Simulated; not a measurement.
input.yaml

```yaml
crystal:
  periodic: [false, false, false]
  atoms:
    - { symbol: Si, position_ang: [-1.553479, -0.769674, 1.31544] }
    - { symbol: F, position_ang: [-1.065615, -1.978871, 0.331461] }
    - { symbol: H, position_ang: [-2.262032, -1.427371, 2.434642] }
    - { symbol: H, position_ang: [-2.51787, 0.049794, 0.554055] }
    - { symbol: Si, position_ang: [0.326971, 0.456047, 2.064814] }
    - { symbol: H, position_ang: [0.203015, -1.086544, -1.072646] }
    - { symbol: O, position_ang: [0.466498, -0.177167, -1.097623] }
    - { symbol: Si, position_ang: [0.953903, 0.531749, -2.510753] }
    - { symbol: H, position_ang: [0.119563, 0.776501, 3.501974] }
    - { symbol: H, position_ang: [0.472557, 1.726969, 1.323313] }
    - { symbol: H, position_ang: [1.550621, -0.368438, 1.941922] }
    - { symbol: H, position_ang: [2.135759, -0.161828, -3.072999] }
    - { symbol: H, position_ang: [-0.126967, 0.499924, -3.522986] }
    - { symbol: H, position_ang: [1.297375, 1.929007, -2.190616] }
basis:
  gaussian: { orbitals: def2-SVP }
hamiltonian:
  xc: hf
neb:
  order_check: false
  images: 3
  f_tol: 0.05
  max_iterations: 60
  climbing: false
  final_atoms:
    - { symbol: Si, position_ang: [-1.03237832, 0.23578517, 0.42485647] }
    - { symbol: F, position_ang: [2.29063184, -0.9276358, 0.26263759] }
    - { symbol: H, position_ang: [-2.16587286, -0.71168503, 0.29274859] }
    - { symbol: H, position_ang: [-1.5786255, 1.61053708, 0.3056095] }
    - { symbol: Si, position_ang: [0.08140483, -0.04523583, 2.49589022] }
    - { symbol: H, position_ang: [1.58224054, -0.64222969, -0.23400874] }
    - { symbol: O, position_ang: [0.01708055, -0.0181969, -0.86323474] }
    - { symbol: Si, position_ang: [-0.00583058, 0.15587931, -2.52261735] }
    - { symbol: H, position_ang: [-0.90402528, 0.31232845, 3.54960133] }
    - { symbol: H, position_ang: [1.23940552, 0.87021263, 2.59268624] }
    - { symbol: H, position_ang: [0.49803465, -1.45069042, 2.68764977] }
    - { symbol: H, position_ang: [1.27808935, -0.35561181, -3.03639273] }
    - { symbol: H, position_ang: [-1.13296721, -0.61822796, -3.08733175] }
    - { symbol: H, position_ang: [-0.16688853, 1.5848688, -2.86809639] }
  initial_path:
    images:
      - { positions_ang: [[-1.553479, -0.769674, 1.31544], [-1.065615, -1.978871, 0.331461], [-2.262032, -1.427371, 2.434642], [-2.51787, 0.049794, 0.554055], [0.326971, 0.456047, 2.064814], [0.203015, -1.086544, -1.072646], [0.466498, -0.177167, -1.097623], [0.953903, 0.531749, -2.510753], [0.119563, 0.776501, 3.501974], [0.472557, 1.726969, 1.323313], [1.550621, -0.368438, 1.941922], [2.135759, -0.161828, -3.072999], [-0.126967, 0.499924, -3.522986], [1.297375, 1.929007, -2.190616]] }
      - { positions_ang: [[-1.27649447, -0.56961488, 1.00264919], [-0.40128753, -1.94579512, 0.40689958], [-2.1105032, -1.44743219, 1.5457677], [-2.17633642, 0.40404204, 0.38144722], [0.34636518, 0.43763625, 2.21794818], [0.32324185, -1.22986177, -0.8238022], [0.23207606, -0.24588387, -1.10833846], [0.6532809, 0.491499, -2.49945173], [-0.16433752, 1.00774817, 3.38991216], [0.97194892, 1.49361018, 1.60815636], [1.25721535, -0.50343984, 2.56643143], [1.78874075, -0.24522638, -3.075162], [-0.48072461, 0.4808617, -3.43326442], [1.03711373, 1.8719547, -2.17919501]] }
      - { positions_ang: [[-0.99950995, -0.36955576, 0.68985838], [0.26303994, -1.91271923, 0.48233817], [-1.9589744, -1.46749339, 0.6568934], [-1.83480284, 0.75829007, 0.20883944], [0.36575936, 0.4192255, 2.37108237], [0.4434687, -1.37317954, -0.5749584], [-0.00234587, -0.31460073, -1.11905391], [0.3526588, 0.451249, -2.48815045], [-0.44823805, 1.23899534, 3.27785032], [1.47134085, 1.26025136, 1.89299971], [0.96380971, -0.63844167, 3.19094086], [1.44172251, -0.32862476, -3.077325], [-0.83448222, 0.46179941, -3.34354285], [0.77685246, 1.81490241, -2.16777403]] }
      - { positions_ang: [[-1.01594413, -0.06688529, 0.55735743], [1.27683589, -1.42017752, 0.37248788], [-2.06242363, -1.08958921, 0.474821], [-1.70671417, 1.18441358, 0.25722447], [0.2235821, 0.18699484, 2.43348629], [1.01285462, -1.00770461, -0.40448357], [0.00736734, -0.16639882, -0.99114433], [0.17341411, 0.30356415, -2.5053839], [-0.67613166, 0.7756619, 3.41372582], [1.35537318, 1.06523199, 2.24284298], [0.73092218, -1.04456605, 2.93929531], [1.35990593, -0.34211829, -3.05685887], [-0.98372472, -0.07821427, -3.2154373], [0.30498196, 1.6998856, -2.51793521]] }
      - { positions_ang: [[-1.03237832, 0.23578517, 0.42485647], [2.29063184, -0.9276358, 0.26263759], [-2.16587286, -0.71168503, 0.29274859], [-1.5786255, 1.61053708, 0.3056095], [0.08140483, -0.04523583, 2.49589022], [1.58224054, -0.64222969, -0.23400874], [0.01708055, -0.0181969, -0.86323474], [-0.00583058, 0.15587931, -2.52261735], [-0.90402528, 0.31232845, 3.54960133], [1.23940552, 0.87021263, 2.59268624], [0.49803465, -1.45069042, 2.68764977], [1.27808935, -0.35561181, -3.03639273], [-1.13296721, -0.61822796, -3.08733175], [-0.16688853, 1.5848688, -2.86809639]] }
```

Command:

```bash
$ dft run input.yaml --threads 2 --pin off --max-ram 3072MiB --backend cpu --events-out ev --progress --plain --runs-dir out
```

Hardware: 2 threads of Arm Neoverse V1, on a shared host.

**Question.** Roughly how long does this run take, and how much memory?

**Answer.** 2.3 min, with a peak of 0.3 GiB, for 22 band iterations.
